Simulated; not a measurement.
All-electron atom: C III in [He] 2s2.

Method: non-relativistic Kohn-Sham, RPBE, spin-polarised, spherical densities, point nucleus; computed with a radial shooting solver on a logarithmic mesh with Libxc functionals.

Energy parts (eV):
| part | energy |
|---|---|
| total | -993.997 |
| kinetic | 991.687 |
| electron-nucleus | -2192.767 |
| Hartree | 327.696 |
| exchange-correlation | -120.613 |

Orbitals (lengths in bohr, moments of r in powers of bohr; <r^-3> diverges for s and p1/2; r(max) is where P^2 peaks):
orbital  occ.  eigenvalue (eV)  <r^-3>  r(max)
1s          2        -308.7220       -  0.1739
2s          2         -40.4031       -   1.127

The highest occupied level is 2s at -40.403 eV. The density falls to 0.001 e/bohr^3 at r = 2.80 bohr. For comparison, the ionisation energy in NIST's Atomic Spectra Database is 47.888 eV (measured). In exact Kohn-Sham theory the highest level is minus the ionisation energy, but local and semilocal functionals leave it too shallow, through self-interaction and a potential that decays too fast; potentials with the right tail come closer. The electron density at the nucleus is 130.9 e/bohr^3.

The run behind this took 0.08 s of wall time on one thread (processor not recorded).
